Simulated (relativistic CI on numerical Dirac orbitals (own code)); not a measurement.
**Calculated levels, Rn LXXXIV**

Method of calculation: Dirac-Coulomb-Breit CI, orbitals from a KLI potential per configuration, model QED (radiative potential, 1s self-energy scaled to tabulated hydrogen-like ionisation energies), unscaled Slater integrals (own radial code, finite nucleus).

Configuration list (outside the closed core 1s2): 2s, 2p, 3s, 3p, 3d, 4s, 4p, 4d, 4f, 5s, 5p, 5d, 5f, 5g, 6s, 6p, 6d. Levels of other configurations are missing.

The lowest level is 2s ²S1/2, with 100 % of that term; Hund's rules for 2s give ²S with J = 1/2, in agreement.

```csv
No.,Configuration,Term,J,E (10³ cm⁻¹),%,Lifetime (s),jj configuration (%)
1,2s,²S,1/2,0,100,,2s (100)
2,2p,²P°,1/2,2038,100,6.71e-11,2p1/2 (100)
3,2p,²P°,3/2,26402,100,2.49e-14,2p3/2 (100)
4,3s,²S,1/2,128250,100,1.47e-15,3s (100)
5,3p,²P°,1/2,128787,100,6.59e-16,3p1/2 (100)
6,3p,²P°,3/2,136066,100,1.12e-15,3p3/2 (100)
7,3d,²D,3/2,136160,100,2.70e-16,3d3/2 (100)
8,3d,²D,5/2,138085,100,3.12e-16,3d5/2 (100)
9,4s,²S,1/2,171849,100,2.24e-15,4s (100)
10,4p,²P°,1/2,172063,100,1.15e-15,4p1/2 (100)
11,4p,²P°,3/2,175104,100,1.78e-15,4p3/2 (100)
12,4d,²D,3/2,175145,100,6.16e-16,4d3/2 (100)
13,4d,²D,5/2,175964,100,7.20e-16,4d5/2 (100)
14,4f,²F°,5/2,175964,100,1.35e-15,4f5/2 (100)
15,4f,²F°,7/2,176355,100,1.42e-15,4f7/2 (100)
16,5s,²S,1/2,191539,100,3.62e-15,5s (100)
17,5p,²P°,1/2,191645,100,1.98e-15,5p1/2 (100)
18,5p,²P°,3/2,193187,100,2.94e-15,5p3/2 (100)
19,5d,²D,3/2,193208,100,1.17e-15,5d3/2 (100)
20,5d,²D,5/2,193627,100,1.38e-15,5d5/2 (100)
21,5f,²F°,5/2,193627,100,2.58e-15,5f5/2 (100)
22,5g,²G,7/2,193828,100,4.54e-15,5g7/2 (100)
23,5f,²F°,7/2,193829,100,2.71e-15,5f7/2 (100)
24,5g,²G,9/2,193947,100,4.63e-15,5g9/2 (100)
25,6s,²S,1/2,202042,100,5.70e-15,6s (100)
26,6p,²P°,1/2,202101,100,3.22e-15,6p1/2 (100)
27,6p,²P°,3/2,202986,100,4.67e-15,6p3/2 (100)
28,6d,²D,3/2,202998,100,2.01e-15,6d3/2 (100)
29,6d,²D,5/2,203241,100,2.36e-15,6d5/2 (100)
```

Energies count from the lowest computed level; ° marks odd parity; lifetimes are radiative, by E1, M1, E2, M2 decay to levels of this space only. Filled j subshells are mostly left out of the jj labels.

The mean weight of the leading LS term, summed over parents, in these 29 levels is 100 %, and that of the leading jj configuration (from the same eigenvectors) 100 %.

At this charge energies of transitions that change n are usually good to better than 1 %, and those within a shell (Δn = 0) to a few per cent.

The run behind this took 1.1 s (wall time) on one thread (processor not recorded).
